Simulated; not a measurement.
Results of a calculation; reference values are marked as such.
All-electron atom: Bi3+ in [Kr] 4d10 4f14 5s2 5p5 5d10 6s2 7s1 (not the ground configuration). Code: a radial shooting solver on a logarithmic mesh with Libxc functionals. Model: Dirac Kohn-Sham, OLYP, spin-unpolarised, spherical densities, finite nucleus; open shells fill j = l - 1/2 first; Fermi nuclear charge, rms radius 5.5211 fm.

Normalised radial functions P(r) = r R(r) (large component), r in bohr:

r	5p1/2	5d3/2	5d5/2
0.002139	0.0289	0.0002	0.0001
0.002923	0.0408	0.0004	0.0002
0.004025	0.0588	0.0008	0.0004
0.005499	0.0843	0.0017	0.0010
0.007573	0.1218	0.0036	0.0024
0.01035	0.1714	0.0077	0.0055
0.01425	0.2350	0.0164	0.0126
0.01946	0.3001	0.0338	0.0274
0.0268	0.3445	0.0679	0.0576
0.03662	0.3208	0.1259	0.1110
0.05003	0.1780	0.2130	0.1941
0.06889	-0.1047	0.3171	0.2985
0.09412	-0.4019	0.3762	0.3670
0.1296	-0.4599	0.2910	0.3025
0.1771	-0.0698	-0.0007	0.0327
0.2439	0.5412	-0.3954	-0.3596
0.3331	0.6528	-0.5430	-0.5382
0.4588	-0.0797	-0.1844	-0.2271
0.6268	-0.9940	0.4901	0.4264
0.8631	-1.2507	0.9997	0.9602
1.179	-0.8110	0.9956	0.9998
1.624	-0.2909	0.6266	0.6560
2.218	-0.0569	0.2567	0.2814
3.031	-0.0051	0.0632	0.0733
4.174	-0.0002	0.0077	0.0096
5.702	0.0000	0.0004	0.0005
7.852	0.0000	0.0000	0.0000
10.73	0.0000	0.0000	0.0000

5p1/2: eigenvalue -154.16 eV, 3 radial nodes at r = 0.0620, 0.184, 0.447 bohr, <r> = 0.878 bohr, 90 % of the charge inside 1.26 bohr. 5d3/2: eigenvalue -66.999 eV, 2 radial nodes at r = 0.177, 0.503 bohr, <r> = 1.16 bohr, 90 % of the charge inside 1.71 bohr. 5d5/2: eigenvalue -63.702 eV, 2 radial nodes at r = 0.182, 0.516 bohr, <r> = 1.19 bohr, 90 % of the charge inside 1.77 bohr.

The calculation behind this took 0.24 s of wall time on one thread of Arm Neoverse N1. The host was shared, so the time is rough.
